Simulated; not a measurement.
`[F][Sn]([F])([Cl])[I]` and `[CH3][Sn]([F])([F])[I]` differ in one atom or group.

PBE0-D4/def2-TZVP geometries, multiplicity 1.

Elements past krypton have def2 core potentials.

```tsv
property	`[F][Sn]([F])([Cl])[I]`
LUMO energy (ωB97M-V/def2-TZVPP) / eV	-1.40
HOMO–LUMO gap (PBE0/def2-TZVPP) / eV	5.48
HOMO energy (ωB97M-V/def2-TZVPP) / eV	-11.02
LUMO energy (PBE/def2-TZVPP) / eV	-4.23
HOMO energy (PBE0/def2-TZVPP) / eV	-8.88
HOMO–LUMO gap (B3LYP/def2-TZVPP) / eV	4.93
```

Question: What does the change do to each property? (An estimate is asked.)

Answer: Computed: 
```
                             property  `[CH3][Sn]([F])([F])[I]`  shift
LUMO energy (ωB97M-V/def2-TZVPP) / eV                     -0.23   1.17
 HOMO–LUMO gap (PBE0/def2-TZVPP) / eV                      6.09   0.61
HOMO energy (ωB97M-V/def2-TZVPP) / eV                    -10.39   0.63
    LUMO energy (PBE/def2-TZVPP) / eV                     -3.03   1.20
   HOMO energy (PBE0/def2-TZVPP) / eV                     -8.25   0.63
HOMO–LUMO gap (B3LYP/def2-TZVPP) / eV                      5.53   0.60
```

With PBE0 the HOMO rises by 0.63 eV and the LUMO rises by 1.23 eV, so the gap widens by about 0.60 eV. PBE moves the HOMO by 0.60 eV and ωB97M-V by 0.63 eV. The zero-point energy changes by 91.6 kJ/mol with +9 modes.

B3LYP here is the variant with VWN-RPA as its local correlation; programs differ in this.

Spin–orbit coupling is left out; it splits and shifts lone-pair levels of the heavy atoms by tenths of an eV.

Wall times of runs on species here (5 to 8 atoms): PBE0-D4/def2-TZVPP single point (2 runs), 3.1 to 9.6 s each on 2 to 4 threads; PBE0-D4/def2-TZVP vibrational analysis (2 runs), 38 s to 2.1 min each on 2 to 4 threads, plus one NVIDIA H100 GPU for one of the runs. They ran on AMD EPYC 7R13 or Arm Neoverse V2. The hosts and some GPUs were shared, and the program was a development build.
